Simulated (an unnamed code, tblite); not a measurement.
Removing and adding an electron: MoO(NMe2)3 (C6H18MoN3O). Charge 0, multiplicity 2. Geometry: r2SCAN-D4/def2-SVP. The unnamed code, gas phase; energy differences of separate SCF runs; the oxidised species is a singlet (the triplet lies 1.14 eV higher at PBE0-D4/def2-TZVP); the reduced species is a singlet (the triplet lies 0.49 eV higher at PBE0-D4/def2-TZVP).

```
atom   x (Å)   y (Å)   z (Å)
 Mo1   0.037   0.079   0.845
  O2   0.298   0.069   2.535
  N3   0.415   1.804  -0.005
  C4   0.774   1.972  -1.397
  C5   0.256   3.062   0.698
  H6  -0.006   2.526  -1.957
  H7   0.913   0.993  -1.883
  H8   1.721   2.542  -1.503
  H9   0.000   2.888   1.754
 H10   1.193   3.654   0.671
 H11  -0.542   3.686   0.247
 N12  -1.719  -0.612   0.318
 C13  -2.022  -1.211  -0.965
 C14  -2.884  -0.473   1.169
 H15  -2.468  -2.221  -0.844
 H16  -1.109  -1.315  -1.571
 H17  -2.748  -0.601  -1.540
 H18  -2.608  -0.032   2.139
 H19  -3.658   0.172   0.705
 H20  -3.353  -1.458   1.368
 N21   1.297  -1.145  -0.015
 C22   1.110  -2.584   0.032
 C23   2.693  -0.786  -0.191
 H24   1.453  -3.057  -0.911
 H25   0.047  -2.833   0.171
 H26   1.680  -3.051   0.861
 H27   2.811   0.308  -0.223
 H28   3.329  -1.173   0.632
 H29   3.091  -1.202  -1.139
```

In the def2 sets Mo takes a core potential; there is no spin–orbit coupling. The xTB rows come from tblite. LC-ωPBE has ω = 0.4 bohr⁻¹. Single mean-field runs in def2-TZVP are fitted with def2-universal-jkfit. No other spin state of charge 0 was run.

```
            level  −HOMO (eV)  vertical IE (eV)  −LUMO (eV)  vertical EA (eV)  HOMO–LUMO gap (eV)  IE − EA (eV)                       remarks
         GFN2-xTB           –              9.88           –              4.54                   –          5.34                             –
 PBE-D4/def2-TZVP        3.44              5.99        2.35             -0.02                1.09          6.01  HOMO above zero (-1 singlet)
LC-ωPBE/def2-TZVP        7.79              6.91       -1.00              0.18                8.78          6.73                             –
```

Question: Estimate the rows for GFN1-xTB, PBE0-D4/def2-TZVP.

Answer: 
```csv
level,−HOMO (eV),vertical IE (eV),−LUMO (eV),vertical EA (eV),HOMO–LUMO gap (eV),IE − EA (eV),remarks
GFN1-xTB,–,10.81,–,5.76,–,5.06,–
PBE0-D4/def2-TZVP,5.01,6.50,1.35,0.09,3.66,6.42,HOMO above zero (-1 singlet)
```

Relaxing the oxidised species (r2SCAN-D4/def2-SVP) changes its energy by -0.53 eV at PBE-D4/def2-TZVP, so the adiabatic ionisation energy to this nearest minimum is 5.45 eV. At PBE0-D4/def2-TZVP it is 5.81 eV.  Relaxing the reduced species (r2SCAN-D4/def2-SVP) changes its energy by -0.33 eV at PBE-D4/def2-TZVP, so the adiabatic electron affinity to this nearest minimum is 0.32 eV. At PBE0-D4/def2-TZVP it is 0.39 eV. The highest occupied level of the relaxed charge -1 singlet lies above zero (up to 1.88 eV). By energy differences its removal costs 0.32 eV (each at its own geometry, to the charge 0 doublet, at PBE-D4/def2-TZVP), and other spins of that charge weren't run; self-interaction error and the lack of diffuse functions both raise the level.     A HOMO above zero means that the electron is unbound at that level or that self-interaction error raises the level; the energy of removing that electron tells which. HOMO and LUMO are the levels of the spin that leaves or enters (xTB has no such levels and no spin-polarisation term). Other spin states of the ions may lie lower, which would lower the ionisation energy or raise the affinity. Raw xTB energy differences between charge states are shifted by several eV; the methods need an empirical correction for them. Sets without diffuse functions give affinities that are too small. A negative affinity means that the extra electron isn't bound; its size then hangs on the basis.

Wall-clock times with 29 atoms in the input: PBE-D4/def2-TZVP single point in the unnamed code (5 runs), 2.7 to 5.5 s each on one NVIDIA H100 GPU, with 2 threads; PBE0-D4/def2-TZVP single point in the unnamed code (3 runs), 3 to 7 s each on one NVIDIA H100 GPU, with 2 threads; LC-wPBE/def2-TZVP single point in the unnamed code (3 runs), 3.4 to 7.5 s each on one NVIDIA H100 GPU, with 2 threads. They ran on 2 threads of AMD EPYC 7R13, plus one NVIDIA H100 GPU. The hosts and some GPUs were shared, and the unnamed code was a development build.
